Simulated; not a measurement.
C2H8InNS, SMILES `C[CH2][In]([NH2])[SH]`. The species carries charge 0 and has multiplicity 1. In: def2 effective core potential. Geometry: relaxed with PBE0-D4/def2-TZVP. It is one conformer, not always the lowest.

```xyz
13

C     1.480   -1.404    0.017
C     1.172    0.056    0.310
In   -0.879    0.599   -0.062
N    -1.770    2.361    0.343
S    -2.452   -1.024   -0.876
H     2.530   -1.639    0.220
H     1.290   -1.659   -1.029
H     0.875   -2.079    0.628
H     1.378    0.303    1.355
H     1.794    0.721   -0.294
H    -2.665    2.564   -0.076
H    -1.219    3.203    0.401
H    -1.534   -2.003   -0.935
```

(1) What is the dipole moment at B3LYP/def2-TZVPP? (Estimate.)

(2) And with PBE, r2SCAN, ωB97M-V? (An estimate is asked.)

(3) Give the Mulliken charges with B3LYP, ωB97M-V, r2SCAN in def2-TZVPP. (An estimate is asked.)

Results:

(1) The calculation gave: 2.71 D, with components (2.52, 1.01, 0.09) D in this frame, pointing from negative to positive charge.

(2) Computed: PBE 2.64 D, r2SCAN 2.75 D, ωB97M-V 2.71 D.

(3) Computed: 
| atom | B3LYP | ωB97M-V | r2SCAN |
| --- | --- | --- | --- |
| C1 | -0.27 | -0.34 | -0.15 |
| C2 | -0.35 | -0.41 | -0.28 |
| In3 | 0.71 | 0.68 | 0.68 |
| N4 | -0.49 | -0.46 | -0.53 |
| S5 | -0.42 | -0.39 | -0.43 |
| H6 | 0.09 | 0.11 | 0.05 |
| H7 | 0.08 | 0.11 | 0.05 |
| H8 | 0.09 | 0.11 | 0.05 |
| H9 | 0.10 | 0.13 | 0.07 |
| H10 | 0.10 | 0.13 | 0.07 |
| H11 | 0.14 | 0.12 | 0.16 |
| H12 | 0.13 | 0.11 | 0.15 |
| H13 | 0.11 | 0.12 | 0.11 |

B3LYP here is the variant with VWN-RPA as its local correlation; programs differ in this.

Wall times of runs on this molecule (13 atoms): PBE0-D4/def2-TZVPP single point, 1.8 s; wB97M-V/def2-TZVPP single point, 3.6 s; PBE0-D4/def2-TZVP relaxation, 22 s. They ran on one NVIDIA H100 GPU, with 2 threads of AMD EPYC 7R13. The hosts and some GPUs were shared, so the times are rough. The program was a development build.
